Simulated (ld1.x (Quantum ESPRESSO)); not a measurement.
## Transferability test, TM potential for No (Z = 102)

```json
{"Element": "No (Z = 102)", "Generator": "ld1.x (Quantum ESPRESSO) 7.5", "Type": "norm-conserving Troullier–Martins (Kleinman–Bylander form)", "Functional": "PBE", "Relativity": "scalar-relativistic", "Frozen core": "[Xe] 4f14", "Valence charge": "34", "Reference configuration": "5d10 5f14 6s2 6p6 7s2 7p0", "Partial waves": "6s (bound): rc 1.85 bohr; 5d (bound): rc 1.10 bohr; 5f (bound): rc 1.15 bohr; 6p (bound): rc 1.50 bohr", "Local potential": "the p channel", "Core correction": "a·sin(br)/r model core inside 0.95 bohr"}
```

Occupied shells without a wave of their own: 7s. They enter only through the test configuration that unscreens the potential, and ld1.x also counts them in the model core charge.

Energies are relative to the spin-unpolarised reference configuration 5d10 5f14 6s2 6p6 7s2 7p0; without spin polarisation the order of configurations can differ from experiment. Not all tests gave a result: 2 of 7 tests not solved or not reliable. Left out of the table: 5d10 5f14 6s2 6p6 7s0 7p1 (solver errors, printed error -3.5 eV); 5d9 5f14 6s2 6p6 7s2 7p0 (solver errors, printed error -470 meV).

ld1.x takes every shell without a wave as core, so the model core holds the 7s electrons as well and exchange and correlation see them twice. This cancels in the reference configuration, but the file is broken for other ones, and its errors say nothing about a proper core correction.

| valence configuration | charge | ΔE all-electron (eV) | error AE − PS (meV) |
| --- | --- | --- | --- |
| 5d10 5f14 6s2 6p6 7s1 7p0 | +1 | 6.884 | -480 |
| 5d10 5f14 6s2 6p6 7s0 7p0 | +2 | 19.825 | -1398 |
| 5d10 5f13 6s2 6p6 7s0 7p0 | +3 | 48.537 | -2059 |
| 5d10 5f14 6s2 6p6 7s1.5 7p0 | +0.5 | 2.734 | -185 |
| 5d10 5f14 6s1 6p6 7s2 7p0 | +1 | 70.030 | -121 |

These tests converged, but a pseudo level misses the all-electron one widely, so the file describes the atom poorly there or has found another state: 5d10 5f13 6s2 6p6 7s0 7p0: empty 7p by 12.2 eV.

The calculation behind this needed 2.8 s on one thread (processor not recorded).
